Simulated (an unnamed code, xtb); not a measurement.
A geometry optimisation of CAlFSi+ with r2SCAN-D4/def2-SVP

The starting geometry of this gas-phase doublet has its atoms placed at random.

```yaml
atoms:
  - { symbol: C, position_ang: [-0.3696, -1.1632, 0.4059] }
  - { symbol: Al, position_ang: [1.1278, 0.4239, 1.0100] }
  - { symbol: F, position_ang: [-0.5806, 0.2026, 1.0715] }
  - { symbol: Si, position_ang: [-0.9827, 0.1824, -0.9847] }
```

Question: Guess where an optimisation with r2SCAN-D4/def2-SVP ends from this start.

Answer: It ends as a structure with F3 bridging Al2 and Si4, given below by its coordinates. Distances that change by over a tenth: C1–F3 (1.53 → 2.57 Å), C1–Si4 (2.03 → 1.78 Å). Contacts that close: C1–Al2 (2.26 → 1.89 Å).

The energy falls by 3.27 eV over 15 steps:

```json
{"step": "1", "E − E(last) (eV)": "3.275"}
{"step": "3", "E − E(last) (eV)": "1.286"}
{"step": "4", "E − E(last) (eV)": "1.005"}
{"step": "6", "E − E(last) (eV)": "0.764"}
{"step": "7", "E − E(last) (eV)": "0.655"}
{"step": "9", "E − E(last) (eV)": "0.352"}
{"step": "10", "E − E(last) (eV)": "0.219"}
{"step": "12", "E − E(last) (eV)": "0.013"}
{"step": "13", "E − E(last) (eV)": "0.002"}
{"step": "15", "E − E(last) (eV)": "0.000"}
```

Final geometry (Å):

```xyz
4

C     0.3411   -0.9869   -0.3331
Al    0.7997   -0.0627    1.2445
F    -0.7381    0.8383    1.1258
Si   -1.2076   -0.1428   -0.5345
```

From the same start GFN2-xTB ends elsewhere, differing in C1–F3 (1.56 against 2.57 Å here), Al2–Si4 (3.75 against 2.68 Å here), F3–Si4 (2.82 against 1.98 Å here).

From so rough a start the end depends on the optimiser's path, so another program may land elsewhere. No frequencies were run, so the end isn't proven a minimum. Open shells are spin-unrestricted. Run with the unnamed code, 3.9 min on 1 thread of Intel(R) Xeon(R) Processor @ 2.50GHz (Skylake/Cascade Lake), with other jobs on the host.
